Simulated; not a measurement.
Fr I, configuration [Rn] 7s1.

Method: Dirac Kohn-Sham, Slater X-alpha with alpha = 1.023, spin-unpolarised, spherical densities, point nucleus; computed with a radial shooting solver on a logarithmic mesh with Libxc functionals.

Energy parts (eV):
part                   energy
total              -667432.16
kinetic             796465.40
electron-nucleus  -1700634.68
Hartree             254056.49
exchange            -17319.38

Orbitals (lengths in bohr, moments of r in powers of bohr; <r^-3> diverges for s and p1/2; r(max) is where P^2 peaks; r(90%) holds 90 % of the orbital's charge):
| orbital | occ. | eigenvalue (eV) | <r^-3> | <1/r> | r(90%) | r(max) | small-component weight |
|---|---|---|---|---|---|---|---|
| 1s1/2 | 2 | -101656.2 | - | 111.8 | 0.0272 | 0.008928 | 1.12e-01 |
| 2s1/2 | 2 | -18658.84 | - | 27.98 | 0.0965 | 0.05260 | 2.63e-02 |
| 2p1/2 | 2 | -17985.39 | - | 27.91 | 0.0840 | 0.03800 | 2.64e-02 |
| 2p3/2 | 4 | -15043.67 | 29140 | 21.43 | 0.0966 | 0.04631 | 2.28e-02 |
| 3s1/2 | 2 | -4628.182 | - | 10.24 | 0.235 | 0.1480 | 8.96e-03 |
| 3p1/2 | 2 | -4318.233 | - | 10.15 | 0.226 | 0.1373 | 8.92e-03 |
| 3p3/2 | 4 | -3648.071 | 7087 | 8.442 | 0.250 | 0.1539 | 7.86e-03 |
| 3d3/2 | 4 | -3142.683 | 1258 | 8.351 | 0.224 | 0.1188 | 7.76e-03 |
| 3d5/2 | 6 | -3002.302 | 996.9 | 7.987 | 0.231 | 0.1232 | 7.48e-03 |
| 4s1/2 | 2 | -1133.619 | - | 4.383 | 0.498 | 0.3303 | 3.19e-03 |
| 4p1/2 | 2 | -995.0164 | - | 4.276 | 0.503 | 0.3266 | 3.09e-03 |
| 4p3/2 | 4 | -824.2893 | 1820 | 3.686 | 0.552 | 0.3593 | 2.68e-03 |
| 4d3/2 | 4 | -599.0078 | 299.5 | 3.505 | 0.565 | 0.3479 | 2.48e-03 |
| 4d5/2 | 6 | -566.9616 | 231.4 | 3.377 | 0.581 | 0.3575 | 2.38e-03 |
| 4f5/2 | 6 | -270.7871 | 55.11 | 3.091 | 0.605 | 0.3081 | 2.04e-03 |
| 4f7/2 | 8 | -262.7818 | 51.91 | 3.043 | 0.613 | 0.3125 | 2.00e-03 |
| 5s1/2 | 2 | -233.1617 | - | 1.903 | 1.05 | 0.6975 | 9.62e-04 |
| 5p1/2 | 2 | -181.5187 | - | 1.790 | 1.11 | 0.7220 | 8.73e-04 |
| 5p3/2 | 4 | -144.1612 | 395.3 | 1.573 | 1.23 | 0.7940 | 7.37e-04 |
| 5d3/2 | 4 | -68.8457 | 50.72 | 1.336 | 1.45 | 0.8761 | 5.53e-04 |
| 5d5/2 | 6 | -63.5231 | 38.55 | 1.289 | 1.50 | 0.9013 | 5.24e-04 |
| 6s1/2 | 2 | -32.5573 | - | 0.7689 | 2.45 | 1.544 | 2.08e-04 |
| 6p1/2 | 2 | -19.1070 | - | 0.6634 | 2.85 | 1.719 | 1.57e-04 |
| 6p3/2 | 4 | -13.9039 | 52.64 | 0.5749 | 3.25 | 1.933 | 1.21e-04 |
| 7s1/2 | 1 | -2.8702 | - | 0.2550 | 7.23 | 4.180 | 2.39e-05 |

The highest occupied level is 7s1/2 at -2.870 eV. For comparison, the ionisation energy in NIST's Atomic Spectra Database is 4.073 eV (measured). In exact Kohn-Sham theory the highest level is minus the ionisation energy, but local and semilocal functionals leave it too shallow, through self-interaction and a potential that decays too fast; potentials with the right tail come closer. The density falls to 0.001 e/bohr^3 at r = 4.84 bohr. Summed over all electrons, <r^2> = 88.55 bohr^2, which gives a Langevin (diamagnetic) susceptibility term of -70.1 x 10^-6 cm^3/mol.

Beside tabulated values, note that spin-unpolarised runs miss the spin-polarisation part of the exchange energy of open shells.

The calculation behind this needed 0.19 s of wall time on one thread (processor not recorded).
